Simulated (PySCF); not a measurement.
## Core-level binding energies of `CN[Si@H](N)C#N`

Compound: C2H7N3Si.
Geometry (GFN2-xTB, Å), atoms numbered from 1 in this order:
```
atom  x, y, z in Å
C1    -1.9567    0.1362   -0.1512
N2    -0.6084    0.5633   -0.4421
Si3    0.7616    0.0969    0.4764
N4     2.1079    0.6912   -0.4122
C5     0.5969   -1.7732    0.5627
N6     0.5151   -2.9147    0.6184
H7    -1.9308   -0.8903    0.2094
H8    -2.5631    0.1707   -1.0580
H9    -2.4397    0.7577    0.6113
H10   -0.5850    1.4787   -0.8659
H11    0.9303    0.5616    1.8576
H12    2.1410    0.5363   -1.4068
H13    3.0265    0.5859   -0.0172
```

Theory: PySCF 2.14.0, delta-SCF UKS SCAN, pcX-2 on the ionised atom, pcseg-1 elsewhere, spin-free X2C. Binding energies are ΔSCF values: E(core-ionised, relaxed orbitals) − E(ground state) at a fixed geometry, referred to the vacuum level.

**Question.** Give the core binding energies atom by atom.

**Answer.** 
| atom(s) | bonded to | level | binding energy (eV) | 2p1/2 (eV) | above the level's lowest (eV) | count |
| --- | --- | --- | --- | --- | --- | --- |
| C1 | N and 3 H | C 1s | 291.80 | – | +0.42 | 1 |
| N2 | C, H and Si | N 1s | 404.81 | – | 0.00 | 1 |
| Si3 | 2 N, C and H | Si 2p3/2 | 107.78 | 108.41 | 0.00 | 1 |
| Si3 | 2 N, C and H | Si 1s | 1847.81 | – | 0.00 | 1 |
| N4 | 2 H and Si | N 1s | 405.10 | – | +0.29 | 1 |
| C5 | N (triple bond) and Si | C 1s | 291.38 | – | 0.00 | 1 |
| N6 | C (triple bond) | N 1s | 404.93 | – | +0.12 | 1 |

The listed C 1s values span 0.42 eV, from C5 (bonded to N (triple bond) and Si) to C1 (bonded to N and 3 H). Summing the Pauling electronegativity differences to the bonded atoms, each weighted by its formal bond order, gives +0.82 for the lowest site and -0.56 for the highest; the largest sum, +0.82, belongs to C5, 0.42 eV below the top. The smallest sum, -0.56, belongs to C1, 0.42 eV above the lowest.

The listed N 1s values span 0.29 eV, from N2 (bonded to C, H and Si) to N4 (bonded to 2 H and Si).

**Question.** Which effective nuclear charge Zeff reproduces each element's mean 1s value in the hydrogen-like formula E = 13.606 eV × Zeff²?

**Answer.** C (Z = 6): mean 291.6 eV, Zeff = 4.63, Z − Zeff = 1.37; N (Z = 7): mean 404.9 eV, Zeff = 5.46, Z − Zeff = 1.54; Si (Z = 14): mean 1847.8 eV, Zeff = 11.65, Z − Zeff = 2.35. Means run over the listed sites, weighted by atom count.

2p3/2 and 2p1/2 are the ΔSCF energy of one spin-free 2p hole plus the eigenvalues of a spin–orbit and ligand-field matrix of the shell. 2p1/2 minus 2p3/2 (ligand field included): Si 0.63 eV. Geometry: GFN2-xTB, one conformer, isolated molecule.

Cost: the PySCF run behind this (13 atoms in its input) took 60 s of wall time on one thread (processor not recorded).
